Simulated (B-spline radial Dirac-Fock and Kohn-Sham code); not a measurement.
Diagram lines of Am³⁺

System: the Am³⁺ ion in the configuration [Rn] 5f6.

The computed values come from a radial B-spline solver: Dirac-Fock (average of configuration) total-energy differences with a finite nucleus, the Breit interaction including its frequency dependence, and self-energy and vacuum-polarisation corrections. A line energy is the difference of two single-hole energies; the list is a selection of electric-dipole transitions between resolved j subshells. Correlation and solid-state effects are left out.

```tsv
line	energy (keV)	wavelength (Å)
K-P3	124.953	0.099225
K-P2	124.941	0.099234
K-O3	124.737	0.099397
K-O2	124.670	0.099450
Kβ2' (K-N3)	123.798	0.10015
Kβ2'' (K-N2)	123.520	0.10038
Kβ1 (K-M3)	120.260	0.10310
Kβ3 (K-M2)	119.220	0.10400
Kα1 (K-L3)	106.460	0.11646
Kα2 (K-L2)	102.019	0.12153
L1-P3	23.796	0.52102
L1-P2	23.785	0.52128
```
